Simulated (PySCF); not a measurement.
## Relatives of 2-bromopropane: ionisation energy (adiabatic, 0 K with zero-point energy, eV)

Computed at ωB97X-D3(BJ)/ma-def2-TZVP // PBE0-D3(BJ)/def2-SVP with PySCF (density fitting, grid level 2). The prefix ma- adds one diffuse s and one diffuse p function on all atoms but H. ωB97X-D3(BJ) is ωB97X-V with D3(BJ) in place of VV10. Zero-point energies come from unscaled PBE0-D3(BJ)/def2-SVP harmonic frequencies.

Starting point: 2-bromopropane, `CC(C)Br` (C3H7Br), 10.18.

```tsv
molecule	value	change
isobutyraldehyde, CC(C)C=O (C4H8O)	9.63	-0.55
CC(C)C#N (C4H7N)	11.30	1.12
```

Gas phase, one low conformer a species, no spin-orbit coupling; the best conformer of a species may have been missed, which can turn small differences round.

Notes. 2-fluoropropane: C1 and C3 are equivalent in the parent, but the relaxed radical cation is symmetry-broken (Cs to C1), which is often an artefact of the method; its spin populations, distances and adiabatic value belong to that structure.

Q: How does the value change on going from the starting point to 2-fluoropropane, `CC(C)F` (C3H7F)?

A: It rises by 0.77 to 10.95.

Time and hardware: 4 timed runs behind this (inputs of 11 to 13 atoms) took 7.2 to 14 min of wall time each, on one thread of Arm Neoverse V1 or Arm Neoverse V2. The hosts were shared with other jobs, which can slow a run.
